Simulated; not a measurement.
Species: Xe+. Configuration: [Kr] 4d9.75 5s2 5p5 6p0.25 (fractional occupations, a model configuration).

Method: Dirac Kohn-Sham, BLYP, spin-unpolarised, spherical densities, point nucleus; open shells fill j = l - 1/2 first; computed with a radial shooting solver on a logarithmic mesh with Libxc functionals.

Energy parts (hartree):
total: -7449.90883
kinetic: 7915.73250
electron-nucleus: -18089.74513
Hartree: 2911.50278
exchange-correlation: -187.39897

Orbitals (lengths in bohr, moments of r in powers of bohr; r(90%) holds 90 % of the orbital's charge):
| orbital | occ. | eigenvalue (hartree) | <r^4> | <1/r> | r(90%) |
|---|---|---|---|---|---|
| 1s1/2 | 2 | -1262.929 | 2.434e-06 | 58.12 | 0.0480 |
| 2s1/2 | 2 | -196.9154 | 0.0004110 | 13.59 | 0.177 |
| 2p1/2 | 2 | -185.0438 | 0.0002616 | 13.57 | 0.158 |
| 2p3/2 | 4 | -173.1083 | 0.0003163 | 12.47 | 0.166 |
| 3s1/2 | 2 | -40.67081 | 0.01749 | 4.858 | 0.450 |
| 3p1/2 | 2 | -35.73726 | 0.01659 | 4.770 | 0.445 |
| 3p3/2 | 4 | -33.47055 | 0.01920 | 4.498 | 0.462 |
| 3d3/2 | 4 | -24.78742 | 0.01543 | 4.356 | 0.438 |
| 3d5/2 | 6 | -24.30825 | 0.01615 | 4.286 | 0.443 |
| 4s1/2 | 2 | -7.73184 | 0.4914 | 1.971 | 1.03 |
| 4p1/2 | 2 | -5.98346 | 0.6037 | 1.863 | 1.09 |
| 4p3/2 | 4 | -5.52843 | 0.6990 | 1.775 | 1.13 |
| 4d3/2 | 4 | -2.69834 | 1.290 | 1.534 | 1.31 |
| 4d5/2 | 5.75 | -2.62447 | 1.356 | 1.512 | 1.33 |
| 5s1/2 | 2 | -1.12622 | 20.14 | 0.7302 | 2.61 |
| 5p1/2 | 2 | -0.70845 | 39.10 | 0.6234 | 3.08 |
| 5p3/2 | 3 | -0.65470 | 46.66 | 0.5935 | 3.23 |
| 5d3/2 | 0 | -0.18579 | 557.7 | 0.3355 | 6.03 |
| 5d5/2 | 0 | -0.18283 | 589.6 | 0.3302 | 6.11 |
| 6s1/2 | 0 | -0.22840 | 1033 | 0.2608 | 7.01 |
| 6p1/2 | 0.25 | -0.15475 | 2555 | 0.2082 | 8.81 |
| 6p3/2 | 0 | -0.14876 | 2911 | 0.2010 | 9.10 |

The highest occupied level is 6p1/2 at -4.211 eV. The configuration is held as typed, so some empty levels lie below it. The density falls to 0.001 e/bohr^3 at r = 4.15 bohr.

Run on one thread of a shared host, so times are rough (Arm Neoverse N1): 0.2 s of CPU time, 0.2 s wall, 13 iterations on 2648 mesh points.
